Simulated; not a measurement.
```yaml
crystal:
  periodic: [false, false, false]
  atoms:
    - {symbol: B, position_ang: [-0.552462, 1.433021, -0.018696]}
    - {symbol: Si, position_ang: [1.026161, -0.830209, 0.388674]}
    - {symbol: C, position_ang: [0.976161, -0.880209, 0.338674]}
    - {symbol: Cl, position_ang: [1.042331, 0.651957, 1.320965]}
    - {symbol: H, position_ang: [0.093368, 2.156883, -0.721600]}
    - {symbol: H, position_ang: [-1.319112, 1.941909, 0.745070]}
    - {symbol: H, position_ang: [-1.742030, -1.336419, 0.113057]}
    - {symbol: H, position_ang: [-0.621675, -0.928875, -1.969310]}
    - {symbol: H, position_ang: [1.856532, -0.865904, -0.301852]}
    - {symbol: H, position_ang: [1.037281, -1.712782, 1.036541]}
basis:
  gaussian: {orbitals: aug-pcseg-2}
hamiltonian: {xc: {name: B97}}
scf: {lower_state_search: off}
output: {forces: true}
```

```sh
$ dft run in.yaml --threads 2 --pin off --events-out ev --progress --plain --max-ram 4352MiB
```

Output, abridged:

```
Functional definition: B97
1445 factors; their error is unknown
mean field evaluation 1: about -13654.5309 eV, gradient 3.4e2 eV
mean field evaluation 2: about -12724.2717 eV, gradient 3.2e2 eV
mean field evaluation 4: about -12743.5993 eV, gradient 6.9e2 eV
mean field evaluation 8: about -13838.4183 eV, gradient 1.7e1 eV
mean field evaluation 16: about -13840.4288 eV, gradient 2.8e-4 eV
a density is far from that of the atoms, so the factors are made again for it
2221 factors; integrals over basis functions are off by at most 8.1e-4 eV
mean field -13840.42994002 eV, -508.6264189152 hartree, gradient 2.0e-6 eV, S^2 0.000000; 0 other end points of the search recorded, 1 dependent functions left out
reference -13840.43001925 eV, -508.6264218269 hartree; 24, 24 occupied and 305, 305 virtual orbitals, 2221 factors
Total energy: -13840.43001925 eV, -508.6264218269 hartree
Atom 0 at    -0.552462     1.433021    -0.018696 Å, force     0.179560    -1.357605     1.599642 eV/Å
Atom 1 at     1.026161    -0.830209     0.388674 Å, force 80962.510063 81020.762104 80998.467838 eV/Å
Atom 2 at     0.976161    -0.880209     0.338674 Å, force -80982.570201 -81006.942172 -81004.866673 eV/Å
Atom 3 at     1.042331     0.651957     1.320965 Å, force     4.633619    -5.233336    -0.336310 eV/Å
Atom 4 at     0.093368     2.156883    -0.721600 Å, force    -0.213189    -0.802794    -0.773916 eV/Å
Atom 5 at    -1.319112     1.941909     0.745070 Å, force    -0.068786    -0.616210    -0.599855 eV/Å
Atom 6 at    -1.742030    -1.336419     0.113057 Å, force     1.895939     1.785095    -0.116007 eV/Å
Atom 7 at    -0.621675    -0.928875    -1.969310 Å, force     0.985578    -0.478723     0.632551 eV/Å
Atom 8 at     1.856532    -0.865904    -0.301852 Å, force     7.996038    -0.293310    -1.164380 eV/Å
Atom 9 at     1.037281    -1.712782     1.036541 Å, force     4.651379    -6.823048     7.157108 eV/Å
Dipole moment:     0.945236     0.231319     0.991295 e Å
Checks for a lower state left out: stability, starts, cluster_reference, orbital_swaps, neighbouring_geometries, increment
```

(1) What is wrong with this run?

Answers

(1) One atom was put on top of another. The run converged. The result belongs to that input, not to the molecule as meant.
